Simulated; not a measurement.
The francium ion Fr7+, 80 electrons, occupied as [Hg].

All-electron calculation, Dirac Kohn-Sham, PBE, spin-unpolarised, spherical densities, point nucleus. Program: a radial shooting solver on a logarithmic mesh with Libxc functionals.

Energy parts (eV):
total: -661724.70
kinetic: 789656.85
electron-nucleus: -1683710.24
Hartree: 244039.05
exchange-correlation: -11710.36

Orbitals (lengths in bohr, moments of r in powers of bohr; r(90%) holds 90 % of the orbital's charge):
| orbital | occ. | eigenvalue (eV) | <r^2> | r(90%) | small-component weight |
|---|---|---|---|---|---|
| 1s1/2 | 2 | -101296.7 | 0.0003051 | 0.0272 | 1.12e-01 |
| 2s1/2 | 2 | -18580.29 | 0.004539 | 0.0968 | 2.61e-02 |
| 2p1/2 | 2 | -17882.12 | 0.003164 | 0.0843 | 2.62e-02 |
| 2p3/2 | 4 | -14971.75 | 0.004337 | 0.0969 | 2.26e-02 |
| 3s1/2 | 2 | -4645.276 | 0.02936 | 0.236 | 8.88e-03 |
| 3p1/2 | 2 | -4329.495 | 0.02654 | 0.227 | 8.83e-03 |
| 3p3/2 | 4 | -3669.050 | 0.03276 | 0.251 | 7.78e-03 |
| 3d3/2 | 4 | -3160.600 | 0.02477 | 0.226 | 7.67e-03 |
| 3d5/2 | 6 | -3023.042 | 0.02644 | 0.233 | 7.40e-03 |
| 4s1/2 | 2 | -1186.914 | 0.1383 | 0.501 | 3.14e-03 |
| 4p1/2 | 2 | -1047.357 | 0.1391 | 0.507 | 3.04e-03 |
| 4p3/2 | 4 | -880.2298 | 0.1683 | 0.557 | 2.64e-03 |
| 4d3/2 | 4 | -655.5552 | 0.1709 | 0.572 | 2.43e-03 |
| 4d5/2 | 6 | -624.4655 | 0.1805 | 0.587 | 2.33e-03 |
| 4f5/2 | 6 | -330.7802 | 0.1835 | 0.617 | 1.98e-03 |
| 4f7/2 | 8 | -323.1494 | 0.1887 | 0.625 | 1.94e-03 |
| 5s1/2 | 2 | -303.2913 | 0.6274 | 1.06 | 9.37e-04 |
| 5p1/2 | 2 | -252.0001 | 0.6955 | 1.12 | 8.47e-04 |
| 5p3/2 | 4 | -215.9264 | 0.8441 | 1.24 | 7.18e-04 |
| 5d3/2 | 4 | -141.5139 | 1.127 | 1.45 | 5.42e-04 |
| 5d5/2 | 6 | -136.3511 | 1.192 | 1.50 | 5.15e-04 |
| 6s1/2 | 2 | -102.4454 | 2.843 | 2.24 | 2.49e-04 |

The highest occupied level is 6s1/2 at -102.45 eV. For comparison, the ionisation energy in NIST's Atomic Spectra Database is 106 eV (theoretical). In exact Kohn-Sham theory the highest level is minus the ionisation energy, but local and semilocal functionals leave it too shallow, through self-interaction and a potential that decays too fast; potentials with the right tail come closer. Summed over all electrons, <r^2> = 29.50 bohr^2, which gives a Langevin (diamagnetic) susceptibility term of -23.4 x 10^-6 cm^3/mol. The density falls to 0.001 e/bohr^3 at r = 2.86 bohr.

Timing: the run behind this needed 0.16 s of wall time on one thread (processor not recorded).
